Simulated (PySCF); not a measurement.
## How methods differ on the ionisation energy of Sg⁸¹⁺

Sg⁸¹⁺ [Ar] 3d7 (4F) → Sg⁸²⁺ [Ar] 3d6 (5D), as a difference of total energies. All numbers are calculated (PySCF 2.14, scalar relativity by spin-free X2C-1e, in an uncontracted even-tempered set (16 s from 30 bohr⁻², ratio 2.5; 13 p from 38 bohr⁻², ratio 2.5; 7 d from 38 bohr⁻², ratio 2.5; 4 f from 150 bohr⁻², ratio 2.7; 3 g from 220 bohr⁻², ratio 2.7)). Correlated levels: outer shells: [Ne] frozen; virtual orbitals above 40 to 60 times the deepest correlated orbital energy dropped. The calculations carry no spin-orbit coupling.

```tsv
method	ionisation energy (eV)
UHF	11444.8
LDA	11441.3
PBE	11444.0
PBE0	11444.7
r2SCAN	11447.4
BLYP	11444.6
M06	11441.4
MP2 (outer shells)	11446.1
SCS-MP2 (outer shells)	11446.3
```

Spin-orbit coupling is strong in these open shells (close to jj coupling). The scalar numbers leave it out and a first-order estimate fails, so it can dominate the gap to the real levels.

Breit and QED terms and the two-electron picture change are absent.

For comparison: 11300 ± 160 eV (theoretical estimate listed by NIST; NIST Atomic Spectra Database, ionization energies).
